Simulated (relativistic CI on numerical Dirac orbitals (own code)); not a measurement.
Fm²⁺: resonant inelastic scattering at the N4,5 edge

Computed with this model: Dirac-Coulomb-Breit CI, separate exchange-only KLI orbitals for each configuration, model QED (radiative potential, 1s self-energy scaled to tabulated hydrogen-like ionisation energies), valence Slater integrals scaled by 0.7, Kramers-Heisenberg scattering through one core-hole configuration in a parametric crystal field; configurations [Rn] 5f12 → [Kr] 4d9 4f14 5s2 5p6 5d10 5f13 6s2 6p6; 10 K; core-hole width 3 eV; summed over polarisations. Incident energies are the highest absorption maxima for each field (at most a few, so the weaker spin-orbit partner edge can be absent), on the computed scale of the free ion. Intensities are in per cent of the strongest line above 0.02 eV; levels within 1 cm⁻¹ are merged; final levels count from the ground level, the first row holds all elastic scattering, lines under 0.4 are left out and each table stops after 24 rows. The scale of the Slater integrals is a model choice and moves the terms in proportion.

Field parameters in Wybourne normalisation; cubic f-shell fields have B⁴₄ = √(5/14) B⁴₀ and B⁶₄ = −√(7/2) B⁶₀. The field is a parameter set, without covalency.

S is read from ⟨S²⟩ = S(S + 1).

Oh, B40 = 3300, B60 = 1120 cm⁻¹:

```
Final level (eV)  Degeneracy  Irrep     S  1000.7 eV
           0.000           1     A1  0.97       83.8
           0.036           3     T1  0.97      100.0
           0.061           3     T2  0.98       14.5
           0.165           2      E  0.97        3.7
           0.368           3     T2  0.73        7.7
           0.480           2      E  0.76        1.5
           1.371           2      E  0.66        0.8
           1.671           3     T1  0.99        2.7
           1.726           3     T2  1.00        0.5
           2.032           3     T2  0.81        2.8
           2.085           2      E  0.79        0.4
           3.587           3     T2  0.38        1.7
           3.613           3     T1  0.31        2.3
           3.634           1     A1  0.34        0.8
           3.651           3     T2  0.45        0.7
           3.738           3     T1  0.62        0.5
```

D3h, B20 = 610, B40 = -1310, B60 = -490, B66 = 830 cm⁻¹:

```csv
Final level (eV),Degeneracy,S,1000.7 eV
0.000,1,0.98,716.4
0.007,2,0.98,813.2
0.023,2,0.98,100.0
0.050,1,0.98,18.4
0.051,1,0.98,7.7
0.058,2,0.98,20.3
0.061,2,0.97,13.8
0.367,1,0.74,27.4
0.369,2,0.74,33.3
0.384,2,0.74,5.8
1.629,1,1.00,8.8
1.636,2,1.00,11.9
1.654,2,1.00,2.3
2.010,1,0.78,10.8
2.020,2,0.78,11.6
2.025,2,0.78,1.4
2.042,2,0.77,0.5
3.481,2,0.10,2.2
3.491,2,0.09,15.5
3.498,2,0.09,23.0
3.500,1,0.13,15.2
3.519,2,0.09,2.8
3.570,1,0.54,1.1
3.587,1,0.06,0.5
```

D4h, B20 = 60, B40 = 1100, B44 = 1420, B60 = 320, B64 = 930 cm⁻¹:

| Final level (eV) | Degeneracy | Irrep | S | 1000.7 eV |
| --- | --- | --- | --- | --- |
| 0.000 | 1 | B2 | 0.98 | 948.2 |
| 0.005 | 2 | E | 0.98 | 964.6 |
| 0.010 | 1 | A1 | 0.98 | 56.9 |
| 0.023 | 1 | A2 | 0.98 | 25.0 |
| 0.035 | 2 | E | 0.98 | 11.1 |
| 0.047 | 1 | B1 | 0.98 | 53.2 |
| 0.052 | 1 | B2 | 0.98 | 7.7 |
| 0.066 | 1 | A1 | 0.98 | 33.5 |
| 0.070 | 2 | E | 0.98 | 100.0 |
| 0.078 | 1 | B1 | 0.98 | 68.9 |
| 0.351 | 2 | E | 0.74 | 20.9 |
| 0.351 | 1 | A1 | 0.73 | 8.7 |
| 0.366 | 1 | B2 | 0.74 | 23.3 |
| 0.389 | 1 | A2 | 0.75 | 0.9 |
| 0.391 | 1 | B1 | 0.75 | 2.3 |
| 0.397 | 2 | E | 0.75 | 25.1 |
| 0.427 | 1 | A1 | 0.76 | 10.6 |
| 1.629 | 1 | B1 | 1.00 | 12.0 |
| 1.633 | 2 | E | 1.00 | 11.5 |
| 1.643 | 1 | A2 | 1.00 | 0.8 |
| 1.676 | 2 | E | 0.99 | 1.3 |
| 1.681 | 1 | A2 | 1.00 | 1.7 |
| 1.683 | 2 | E | 1.00 | 3.5 |
| 1.689 | 1 | B2 | 0.99 | 1.4 |

For the first field the strongest loss at the lowest incident energy is the level at 0.04 eV (S = 0.97, against 0.97 in the thermal ground state).
